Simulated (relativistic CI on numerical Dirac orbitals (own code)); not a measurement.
# Electric-dipole lines of Cn105+

Calculated at this level of theory: Dirac-Coulomb-Breit CI, separate exchange-only KLI orbitals for each configuration, a model potential for QED, unscaled Slater integrals (own radial code, finite nucleus).

CI space (outside the closed core 1s2): 2s²2p³, 2s2p⁴, 2p⁵, 2s²2p²3s, 2s²2p²3p, 2s²2p²3d, 2p⁴3s, 2s2p³3s, 2p⁴3p, 2p⁴3d, 2s²2p²4s, 2s2p³3p, 2s²2p²4p, 2s²2p3s², 2s²2p²4d, 2s²2p²4f, 2s2p³3d, 2s²2p3s3p, 2s²2p3s3d, 2s²2p²5s, 2s²2p3p², 2s²2p²5p, 2s²2p²5d, 2s²2p²5f, 2s²2p²5g, 2s²2p3p3d, 2s²2p3d², 2s2p²3s², 2s2p³4s, 2s2p³4p, 2s2p²3s3p, 2s2p³4d, 2s2p³4f, 2s2p²3s3d, 2s2p²3p², 2s2p²3p3d. Levels of other configurations are missing.

```tsv
λ vac (Å)	Lower	Upper	A (s⁻¹)	log gf	S velocity/length
0.3663	2s²2p³ ²P°3/2 [1]	2s²2p²3d ²D3/2 [56]	1.01e+16	-0.09	1.00
0.3663	2s²2p³ ²P°3/2 [1]	2s²2p²3d ²D5/2 [55]	1.22e+16	0.17	1.00
0.4000	2s²2p³ ²D°5/2 [3]	2s2p³3p ²F7/2 [156]	4.00e+15	-0.11	0.99
0.4007	2s²2p³ ²P°3/2 [1]	2s2p³3p ²D5/2 [36]	3.99e+15	-0.24	1.00
0.4015	2s²2p³ ²D°5/2 [3]	2s²2p²4d ²F7/2 [142]	4.18e+15	-0.09	1.00
0.4024	2s2p⁴ ⁴P5/2 [5]	2s2p³4d ⁴D°7/2 [195]	3.75e+15	-0.14	0.99
0.5293	2s2p⁴ ⁴P5/2 [5]	2s2p³3d ²F°7/2 [94]	2.34e+15	-0.10	1.00
0.5308	2s²2p³ ⁴S°3/2 [2]	2s²2p²3d ⁴P5/2 [81]	1.09e+16	0.44	1.00
0.5310	2s²2p³ ²D°5/2 [3]	2s²2p²3d ²F7/2 [82]	1.33e+16	0.65	1.00
0.5313	2s²2p³ ⁴S°3/2 [2]	2s²2p²3d ²P3/2 [80]	5.14e+15	-0.06	1.00
0.5315	2s²2p³ ²D°5/2 [3]	2s²2p²3d ²F5/2 [79]	4.37e+15	0.05	1.00
0.5326	2s2p⁴ ⁴P5/2 [5]	2s2p³3d ⁴D°7/2 [90]	1.10e+16	0.58	1.00
0.5327	2s2p⁴ ⁴P5/2 [5]	2s2p³3d ²D°5/2 [89]	6.24e+15	0.20	0.99
0.5329	2s²2p³ ²P°1/2 [4]	2s²2p²3d ²P1/2 [84]	8.15e+15	-0.16	1.00
0.5330	2s²2p³ ²P°3/2 [1]	2s²2p²3d ²D5/2 [17]	8.26e+15	0.32	1.00
0.5331	2s²2p³ ²P°1/2 [4]	2s²2p²3d ²D3/2 [83]	8.19e+15	0.14	1.00
0.5332	2s2p⁴ ²S1/2 [6]	2s2p³3d ²P°3/2 [96]	5.51e+15	-0.03	0.99
0.5335	2s2p⁴ ²P3/2 [7]	2s2p³3d ²D°5/2 [95]	1.16e+16	0.47	1.00
1.0287	2s²2p³ ⁴S°3/2 [2]	2s2p⁴ ²P1/2 [16]	1.62e+15	-0.29	1.01
1.0299	2s²2p³ ²D°5/2 [3]	2s2p⁴ ²D3/2 [15]	1.53e+15	-0.01	1.00
1.0350	2s²2p³ ²P°3/2 [1]	2s2p⁴ ²P3/2 [7]	1.90e+15	0.09	1.02
1.0375	2s²2p²3d ²D3/2 [12]	2s2p³3d ²F°5/2 [86]	1.45e+15	0.15	1.02
1.0390	2s²2p²3d ²D5/2 [17]	2s2p³3d ²F°7/2 [94]	1.32e+15	0.23	1.02
1.0394	2s²2p²3p ²P°3/2 [10]	2s2p³3p ²D5/2 [69]	1.26e+15	0.09	1.02
1.0406	2s2p⁴ ²P3/2 [7]	2p⁵ ²P°3/2 [18]	1.87e+15	0.08	1.00
1.0432	2s²2p³ ²D°5/2 [3]	2s2p⁴ ²D5/2 [14]	8.75e+14	-0.07	1.01
1.0453	2s²2p³ ⁴S°3/2 [2]	2s2p⁴ ⁴P3/2 [13]	8.99e+14	-0.23	1.01
1.4877	2s²2p²3p ²P°3/2 [10]	2s²2p²4d ²D5/2 [32]	8.62e+14	0.23	1.00
1.5065	2s²2p²3d ²G7/2 [53]	2s²2p²4f ²H°9/2 [149]	1.75e+15	0.77	1.00
1.5090	2s²2p²3d ²D3/2 [12]	2s²2p²4f ²F°5/2 [34]	1.75e+15	0.55	1.00
1.5092	2s2p³3d ²F°7/2 [67]	2s2p³4f ²G9/2 [198]	1.70e+15	0.76	1.00
1.6060	2s2p³3d ⁴F°9/2 [88]	2s2p³4f ⁴G11/2 [203]	1.75e+15	0.91	1.00
1.6064	2s²2p²3d ²G9/2 [77]	2s²2p²4f ²H°11/2 [162]	1.73e+15	0.90	1.00
1.6066	2s²2p²3d ⁴D7/2 [76]	2s²2p²4f ⁴G°9/2 [158]	1.46e+15	0.75	1.00
1.6102	2s2p³3d ²F°7/2 [94]	2s2p³4f ²G9/2 [217]	1.74e+15	0.83	1.00
1.6135	2s²2p²3d ²D5/2 [17]	2s²2p²4f ²F°7/2 [37]	1.73e+15	0.73	1.00
1.6155	2s2p³3d ⁴D°7/2 [90]	2s2p³4f ⁴F9/2 [204]	1.52e+15	0.77	1.00
3.2477	2s²2p²4d ²D3/2 [30]	2s²2p²5f ²F°5/2 [65]	3.08e+14	0.47	1.00
3.4414	2s²2p²4d ²D5/2 [32]	2s²2p²5f ²F°7/2 [70]	3.15e+14	0.65	1.00
3.4600	2s²2p²4f ²F°5/2 [34]	2s²2p²5g ²G7/2 [71]	5.35e+14	0.89	1.00
3.5472	2s²2p²4f ²F°7/2 [37]	2s²2p²5g ²G9/2 [75]	5.32e+14	1.00	1.00
3.5553	2s²2p²3s ⁴P1/2 [8]	2s²2p²3p ²P°3/2 [10]	1.52e+14	0.06	1.00
3.5715	2s²2p²3s ⁴P3/2 [21]	2s²2p²3p ⁴D°5/2 [44]	1.43e+14	0.21	1.01
3.5718	2s2p³3s ⁴P°5/2 [31]	2s2p³3p ⁴D7/2 [60]	1.48e+14	0.36	1.02
3.5759	2s²2p²3s ²D5/2 [22]	2s²2p²3p ²F°7/2 [46]	1.48e+14	0.36	1.02
```

Terms are leading LS components. Brackets give the number of a level in order of energy, since labels repeat. The list gives strong lines, with weight on those to low levels, among the lowest 222 of 1461 levels, so that lines to higher ones, which can be the strongest, are missing. Levels whose partners in the same complex of configurations lie outside the list can be far off, and so can their lines. Rates are taken at the computed energies, electric ones in the length gauge. A velocity-to-length ratio far from 1 marks an uncertain rate.

At this charge energies of transitions that change n are usually good to better than 1 %, and those within a shell (Δn = 0) to a few per cent.

LS names give the leading component of a level, which can be under half, so a name can repeat, a term be missing and a line seem to break the LS rules.

Time and hardware: the run behind this took 3.6 s (wall time) on one thread (processor not recorded).
